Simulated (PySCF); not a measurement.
# Correlation energy of Sg⁹⁵⁺ (seaborgium, charge +95)

[Ne] 3s1, 2S determinant. Calculation: PySCF 2.14, in an even-tempered Gaussian basis (16 s from 41 bohr⁻², ratio 2.5; 10 p from 53 bohr⁻², ratio 2.5; 4 d from 190 bohr⁻², ratio 2.7; 4 f from 280 bohr⁻², ratio 2.7); no relativity, point nucleus. Frozen: 1s2; 9 electrons correlated; the 17 highest virtual orbitals of each spin left out.

```tsv
level	correlation energy (mhartree)
CCSD	-322.40
(T)	-0.02
CCSD(T)	-322.42
```

Diagnostics: T1 = 1.7e-05, D1 = 0.0001, largest double amplitude 0.001.

Task: Is a single reference adequate?

Result: Yes, within this model without spin-orbit coupling: T1 lies below 0.03 and no double amplitude reaches 0.07.

At this charge a non-relativistic calculation is a model, useful for the Z dependence of the correlation energy.
